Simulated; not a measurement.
Reactions of C3H7FGe (`CC(F)=[CH][GeH3]`).

Gas-phase electronic energies from the program, PBE0-D4/def2-TZVP geometries. CBS: MP2 limit from def2 TZ/QZ plus the TZ coupled-cluster correction, frozen cores. This one scheme is used for every species. Double bonds are as drawn, so ΔE can hold a change between cis and trans. Functionals use def2-TZVPP. Elements past krypton have def2 core potentials. For Br, Ge, Se, Te outer-core shells are correlated without core-valence functions, which leaves a few kJ/mol of doubt a bond. Scalar relativity is left out up to krypton. Each species was taken in one conformer, which may not be the lowest.

| reaction | CCSD/CBS(def2) (eV) | PBE-D4 (eV) | B2PLYP (eV) |
| --- | --- | --- | --- |
| `C/C(F)=[CH]/[GeH3]` + `C[SiH2]F` → `F[SiH2][CH2][GeH3]` + `C=C(C)F` | 0.00 | 0.04 | 0.05 |
| `C/C(F)=[CH]/[GeH3]` + dimethylamine → `C[N](C)[GeH3]` + `C=C(C)F` | -0.06 | -0.02 | -0.05 |
| `C/C(F)=[CH]/[GeH3]` + `[NH2][GeH]([OH])[F]` → `[OH][GeH]([F])[GeH3]` + `C/C(F)=C/N` | 0.55 | 0.25 | 0.47 |
| `C/C(F)=[CH]/[GeH3]` + `FC(F)(F)[TeH]` → `C[Te]C(F)(F)F` + `F/C=[CH]/[GeH3]` | 0.07 | 0.12 | 0.10 |
| `C/C(F)=[CH]/[GeH3]` + `O=C[SeH]` → `O=C[Se][GeH3]` + `C=C(C)F` | -0.77 | -0.77 | -0.77 |
| `C/C(F)=[CH]/[GeH3]` + `ClC(Br)Br` → `Cl[CH]([GeH3])Br` + `C/C(F)=C/Br` | -0.07 | -0.04 | -0.05 |
| `C/C(F)=[CH]/[GeH3]` + `FC1=N[SiH2]1` → `[GeH3][C]1=N[SiH2]1` + `C/C(F)=C\F` | 0.42 | 0.41 | 0.43 |
| `C/C(F)=[CH]/[GeH3]` + H₂ → `F/C=[CH]/[GeH3]` + CH₄ | -0.48 | -0.41 | -0.50 |
| `C/C(F)=[CH]/[GeH3]` + `O[SiH](F)S` → `F[SiH](S)[GeH3]` + `C/C(F)=C\O` | 1.97 | 1.58 | 1.92 |
| `C/C(F)=[CH]/[GeH3]` + `C#C[SiH2]F` → `C#C[SiH2][GeH3]` + `C/C(F)=C\F` | 2.22 | 1.81 | 2.16 |

**Question.** Give the CCSD(T)/CBS values in the same order. (Best estimate.)

**Answer.** Computed: 0.01, -0.06, 0.55, 0.05, -0.77, -0.06, 0.41, -0.44, 1.95, 2.20 eV.

Largest T1 diagnostic: 0.016, for `FC1=N[SiH2]1`.

Wall-clock times of runs on species here (2 to 13 atoms): PBE-D4/def2-TZVPP single point (27 runs), 0.1 to 3.6 s each on 2 to 4 threads; PBE0-D4/def2-TZVPP single point (27 runs), 0.05 to 4.7 s each on 2 to 4 threads; CCSD(T)/def2-TZVPP single point (27 runs), 0.1 s to 7.2 min each on 2 to 4 threads, plus one NVIDIA H100 GPU for one of the runs; PBE0-D4/def2-TZVP vibrational analysis (21 runs), 0.15 s to 4.4 min each on 2 to 4 threads. They ran on various AMD EPYC, Arm Neoverse and Intel Xeon processors (where recorded). Some hosts and some GPUs were shared with other jobs. The program was a development build.
